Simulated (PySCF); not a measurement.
Ionisation energy of Db⁶²⁺ by level of theory

Db⁶²⁺ [Kr] 4d7 (4F) → Db⁶³⁺ [Kr] 4d6 (5D), as a difference of total energies. All numbers are calculated (PySCF 2.14, scalar relativity by spin-free X2C-1e, in an uncontracted even-tempered set (18 s from 9.8 bohr⁻², ratio 2.5; 14 p from 13 bohr⁻², ratio 2.5; 8 d from 13 bohr⁻², ratio 2.5; 4 f from 58 bohr⁻², ratio 2.7; 3 g from 87 bohr⁻², ratio 2.7)). Correlated levels: outer shells: [Ar] 3d10 frozen; virtual orbitals above 40 to 60 times the deepest correlated orbital energy dropped. The calculations carry no spin-orbit coupling.

| method | ionisation energy (eV) |
| --- | --- |
| UHF | 4277.5 |
| LDA | 4279.4 |
| PBE | 4279.9 |
| PBE0 | 4279.9 |
| r2SCAN | 4279.6 |
| MP2 (outer shells) | 4277.8 |
| SCS-MP2 (outer shells) | 4277.9 |

Spin-orbit coupling is strong in these open shells (close to jj coupling). The scalar numbers leave it out and a first-order estimate fails, so it can dominate the gap to the real levels.

Breit and QED terms and the two-electron picture change are absent.

For comparison: 4237 ± 15 eV (theoretical estimate listed by NIST; NIST Atomic Spectra Database, ionization energies).
